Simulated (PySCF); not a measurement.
Species: Ag(py)(N(SiH3)2), C5H11AgN2Si2 (singlet state).
Bonds: Ag1–N2, Ag1–N13, N2–C3, N2–C7, C3–C4, C4–C5, C5–C6, C6–C7, N13–Si14, N13–Si15. Hydrogens: H8 on C3; H9 on C4; H10 on C5; H11 on C6; H12 on C7; H16, H17, H18 on Si14; H19, H20, H21 on Si15.

Computed by this run: PySCF 2.14.0, PBE0-D3(BJ)/def2-SVP geometry optimisation, gas phase, def2 core potentials past Kr; density fitting, grid level 1; the optimiser is geomeTRIC in internal coordinates, started from a GFN2-xTB structure with every atom displaced at random (about 0.03 Å).

Step 4: E = -28072.4166 eV
```
atom  x, y, z in Å  |  force x, y, z in eV/Å
Ag1    -0.0115   -0.0453   -0.6910   -0.077   0.075  -0.172
N2     -0.0262   -0.0117    1.4434    0.068  -0.054  -0.403
C3      1.1224   -0.0749    2.1270    0.619  -0.044  -0.204
C4      1.2036   -0.0656    3.5168   -0.519   0.040   0.141
C5      0.0119    0.0162    4.2478    0.420  -0.044  -0.617
C6     -1.1605    0.0795    3.5010   -1.111   0.081   0.674
C7     -1.1802    0.0651    2.1128    0.727  -0.024   0.456
H8      2.0405   -0.1376    1.5186   -0.287   0.021   0.215
H9      2.1697   -0.1197    4.0107    0.191  -0.012   0.013
H10     0.0036    0.0277    5.3481   -0.042   0.002  -0.328
H11    -2.1204    0.1441    4.0176   -0.042   0.002   0.042
H12    -2.1069    0.1164    1.5377    0.016  -0.005   0.023
N13    -0.0911   -0.0064   -2.7378    0.085  -0.165   0.171
Si14    0.0023    1.5184   -3.5199    0.027   0.017   0.006
Si15   -0.0433   -1.5171   -3.5623   -0.049   0.129   0.055
H16     1.2571    1.7149   -4.3305    0.008   0.004  -0.007
H17    -0.0258    2.6316   -2.5140   -0.011   0.040   0.018
H18    -1.1342    1.7653   -4.4708   -0.046   0.023  -0.050
H19    -1.1802   -1.7046   -4.5272   -0.045  -0.004  -0.041
H20    -0.1228   -2.6510   -2.5852    0.009  -0.061   0.029
H21     1.2052   -1.7293   -4.3723    0.059  -0.022  -0.019
```

Step 5: E = -28072.4618 eV
```
atom  x, y, z in Å  |  force x, y, z in eV/Å
Ag1    -0.0109   -0.0382   -0.6842   -0.105   0.059  -0.068
N2     -0.0152   -0.0121    1.4491    0.046  -0.043  -0.458
C3      1.1563   -0.0777    2.0986   -0.471   0.037   0.240
C4      1.1955   -0.0666    3.4858    0.158  -0.023   0.035
C5      0.0028    0.0122    4.1979   -0.004   0.026   0.290
C6     -1.2070    0.0833    3.5165    0.093  -0.021  -0.101
C7     -1.1690    0.0661    2.1285    0.180   0.003  -0.012
H8      2.0679   -0.1387    1.4977   -0.082   0.005  -0.009
H9      2.1568   -0.1209    3.9952    0.049  -0.003   0.077
H10     0.0171    0.0219    5.2904    0.019  -0.003   0.008
H11    -2.1637    0.1484    4.0380    0.037  -0.003   0.009
H12    -2.0883    0.1176    1.5402    0.045  -0.005  -0.050
N13    -0.0875   -0.0068   -2.7222    0.077  -0.069   0.061
Si14    0.0027    1.5195   -3.5064   -0.001   0.002   0.001
Si15   -0.0425   -1.5172   -3.5441   -0.034   0.046   0.009
H16     1.2585    1.7178   -4.3153    0.003   0.003  -0.001
H17    -0.0319    2.6358   -2.5021   -0.006   0.015   0.005
H18    -1.1339    1.7646   -4.4615   -0.016   0.008  -0.022
H19    -1.1801   -1.7031   -4.5116   -0.017   0.001  -0.020
H20    -0.1234   -2.6549   -2.5678    0.004  -0.023   0.010
H21     1.2091   -1.7351   -4.3521    0.025  -0.011  -0.005
```

Step 6: E = -28072.4713 eV
```
atom  x, y, z in Å  |  force x, y, z in eV/Å
Ag1    -0.0020   -0.0354   -0.7050    0.007   0.039   0.099
N2      0.0232   -0.0159    1.4311    0.025  -0.021   0.379
C3      1.1601   -0.0803    2.1401    0.033   0.002  -0.139
C4      1.1928   -0.0685    3.5294    0.134  -0.009  -0.028
C5     -0.0063    0.0143    4.2263   -0.136   0.011  -0.036
C6     -1.1946    0.0826    3.5027    0.139  -0.011  -0.109
C7     -1.1282    0.0637    2.1125   -0.253   0.021  -0.071
H8      2.0792   -0.1415    1.5617    0.172  -0.017  -0.074
H9      2.1535   -0.1230    4.0500   -0.086   0.004  -0.065
H10    -0.0161    0.0268    5.3159   -0.008   0.000   0.099
H11    -2.1632    0.1491    3.9997   -0.015   0.002  -0.012
H12    -2.0379    0.1158    1.5094   -0.024  -0.001   0.030
N13    -0.0909   -0.0077   -2.7341    0.049   0.021  -0.044
Si14   -0.0097    1.5213   -3.5187   -0.040   0.006  -0.024
Si15   -0.0550   -1.5169   -3.5561   -0.017  -0.046  -0.051
H16     1.2405    1.7241   -4.3358   -0.001  -0.006   0.009
H17    -0.0422    2.6410   -2.5156   -0.006  -0.019  -0.007
H18    -1.1538    1.7655   -4.4707    0.025  -0.011   0.021
H19    -1.2002   -1.7012   -4.5201    0.025   0.011   0.019
H20    -0.1308   -2.6595   -2.5807   -0.001   0.023  -0.016
H21     1.1949   -1.7382   -4.3715   -0.022   0.002   0.020
```

Q: Estimate the geometry and energy of step 7. (The exact step hangs on the optimiser's Hessian estimate; all steps are aligned on step 6, rigid shifts and turns removed.)

A: E = -28072.4779 eV, largest force 0.064 eV/Å
```
atom  x, y, z in Å  |  force x, y, z in eV/Å
Ag1    -0.0152   -0.0276   -0.6946   -0.026   0.034  -0.011
N2     -0.0009   -0.0132    1.4400    0.017  -0.017  -0.001
C3      1.1506   -0.0803    2.1225    0.031  -0.002  -0.017
C4      1.1977   -0.0713    3.5118   -0.050   0.003   0.005
C5      0.0019    0.0116    4.2219    0.035  -0.003  -0.021
C6     -1.1936    0.0817    3.5118   -0.017   0.003   0.013
C7     -1.1512    0.0662    2.1225    0.014   0.002   0.017
H8      2.0663   -0.1426    1.5286   -0.022   0.000   0.018
H9      2.1607   -0.1279    4.0214    0.003   0.000   0.001
H10     0.0023    0.0215    5.3147    0.000   0.000  -0.016
H11    -2.1558    0.1479    4.0221    0.000   0.000   0.001
H12    -2.0678    0.1193    1.5304    0.000  -0.001   0.001
N13    -0.0866   -0.0040   -2.7302    0.052  -0.027   0.026
Si14   -0.0038    1.5206   -3.5208   -0.018   0.002  -0.006
Si15   -0.0467   -1.5152   -3.5502   -0.020   0.006  -0.008
H16     1.2533    1.7232   -4.3268    0.002   0.001   0.003
H17    -0.0500    2.6426   -2.5224   -0.003   0.001   0.000
H18    -1.1393    1.7550   -4.4823    0.001  -0.002  -0.004
H19    -1.1831   -1.6963   -4.5222    0.001   0.004  -0.003
H20    -0.1336   -2.6542   -2.5741   -0.001  -0.001   0.000
H21     1.2081   -1.7409   -4.3536    0.003  -0.003   0.003
```

The energy changes by -0.0066 eV. The first-order estimate −F·Δx gives -0.0130 eV and the mean of the old and new forces, exact on a quadratic surface, -0.0065 eV. The step makes an angle of 77° with the force vector and moves no atom by more than 0.037 Å.

The cost below is that of the whole optimisation. The run took 8.1 min on one thread, Arm Neoverse V1 (aarch64), shared host, and the process peaked at 1.2 GiB of memory.
